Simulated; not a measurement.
C$_{2}$H$_{6}$FGa, SMILES `C[CH](F)[GaH2]`, relaxed with RKS PBE0-D4/def2-TZVP in the Gaussian-basis code of the program from a GFN2-xTB geometry. The force threshold is 0.005 eV/Å; the program also tests the step.

The species carries charge 0 and has multiplicity 1.

Start:

```xyz
10

C     1.031   -0.105    0.927
C     0.377    0.402   -0.334
F    -0.808    1.240    0.103
Ga   -1.267   -0.494   -1.075
H     1.306    0.708    1.598
H     0.350   -0.781    1.452
H     1.930   -0.656    0.654
H     0.996    1.137   -0.855
H    -1.958    0.058   -2.355
H    -1.958   -1.509   -0.116
```

| step | energy (eV) | largest force (eV/Å) | largest move (Å) |
| --- | --- | --- | --- |
| 1 | -57255.6291 | 0.638 | 0.000 |
| 2 | -57255.7026 | 0.332 | 0.094 |
| 3 | -57255.7415 | 0.450 | 0.063 |
| 4 | -57255.8032 | 0.505 | 0.149 |
| 5 | -57255.8186 | 0.445 | 0.159 |
| 6 | -57255.8305 | 0.199 | 0.061 |
| 7 | -57255.8356 | 0.084 | 0.047 |
| 8 | -57255.8363 | 0.021 | 0.013 |
| 9 | -57255.8365 | 0.011 | 0.007 |
| 10 | -57255.8365 | 0.023 | 0.008 |
| 11 | -57255.8365 | 0.005 | 0.003 |
| 12 | -57255.8365 | 0.002 | 0.004 |
| 13 | -57255.8366 | 0.007 | 0.013 |
| 14 | -57255.8366 | 0.008 | 0.017 |
| 15 | -57255.8366 | 0.016 | 0.027 |
| 16 (rejected) | -57255.8366 | 0.018 | 0.021 |
| 17 | -57255.8366 | 0.005 | 0.003 |
| 18 | -57255.8366 | 0.004 | 0.004 |
| 19 | -57255.8366 | 0.002 | 0.007 |

End:

```xyz
10

C     0.986   -0.096    0.897
C     0.146    0.588   -0.146
F    -0.675    1.555    0.492
Ga   -1.241   -0.521   -1.078
H     1.586    0.629    1.457
H     0.372   -0.656    1.605
H     1.672   -0.799    0.414
H     0.778    1.149   -0.841
H    -1.645   -0.225   -2.566
H    -1.979   -1.624   -0.235
```

Hardware: 4 threads of an Arm Neoverse V1 on a shared host. Wall time 51 s, peak host memory 0.45 GiB.
